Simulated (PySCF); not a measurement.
## A survey of $^{29}$Si NMR shifts

In vacuum, equivalent nuclei averaged, a single conformation, relativity neglected. GFN2-xTB structure; σ from GIAO-PBE0/pcSseg-1; PySCF.

Shieldings were converted by a linear fit to measured shifts: $^{29}$Si: δ = 279.94 − 0.822σ (rms 8.9 ppm, 72 shifts, 25.8 ppm with the 6 outliers that the fit left out vs TMS, solution or neat liquid). A few per cent of atoms miss by over 2 rms, more outside the fitted compound classes.

Task: Match the shifts -25.0, -34.4, -46.4, -61.6 ppm to `C[SiH2]NC/C=C\CC#N`, `CCc1cc(S[SiH3])n[nH]1`, `CC[SiH2]C(=O)/C=C\F`, `CS[C@@H]1CC[Si@@]1(N)C#N`.

Result: -25.0: CS[C@@H]1CC[Si@@]1(N)C#N (silicon bonded to 3 C, N, in a 4-membered ring); -34.4: C[SiH2]NC/C=C\CC#N (silicon bonded to C, N, 2 H); -46.4: CC[SiH2]C(=O)/C=C\F (silicon bonded to 2 C, 2 H); -61.6: CCc1cc(S[SiH3])n[nH]1 (silicon bonded to S, 3 H).

Time and hardware: 4 timed runs behind this (PBE0/pcSseg-1 NMR shielding; inputs of 17 to 21 atoms) took 25 s to 1.9 min of wall time each, on one thread of various AMD EPYC and Intel Xeon processors. The hosts were shared, so the times are rough.
